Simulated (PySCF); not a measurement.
## Converging AtSe in the basis (r²SCAN)

PySCF, UKS reference; doublet, unpaired electrons π ↑; De to At + Se without counterpoise correction.

```json
{"basis": "cc-pVDZ-PP", "relativity": "scalar-relativistic core potentials", "functions": "46", "Re (Å)": "2.570", "ωe (cm⁻¹)": "237", "De (eV)": "2.09", "μ (D)": "-1.14"}
{"basis": "def2-SVP", "relativity": "scalar-relativistic core potentials", "functions": "58", "Re (Å)": "2.573", "ωe (cm⁻¹)": "237", "De (eV)": "2.12", "μ (D)": "-1.23"}
{"basis": "def2-TZVPP", "relativity": "scalar-relativistic core potentials", "functions": "98", "Re (Å)": "2.543", "ωe (cm⁻¹)": "243", "De (eV)": "2.23", "μ (D)": "-1.25"}
```

(1) How does each smaller set differ from the one with most functions, def2-TZVPP?

A positive dipole means At(−)Se(+). These are scalar-relativistic numbers at best; spin–orbit coupling would shift them, the dissociation energy most. The state is the lowest determinant that a PBE0 search found; another state may lie lower at other levels.

Results:

(1) cc-pVDZ-PP: +2.7 pm, -2.5 % in ωe, -0.14 eV in De; def2-SVP: +3.0 pm, -2.5 % in ωe, -0.11 eV in De. All at r²SCAN; the set with most functions is neither the basis-set limit nor always the best.
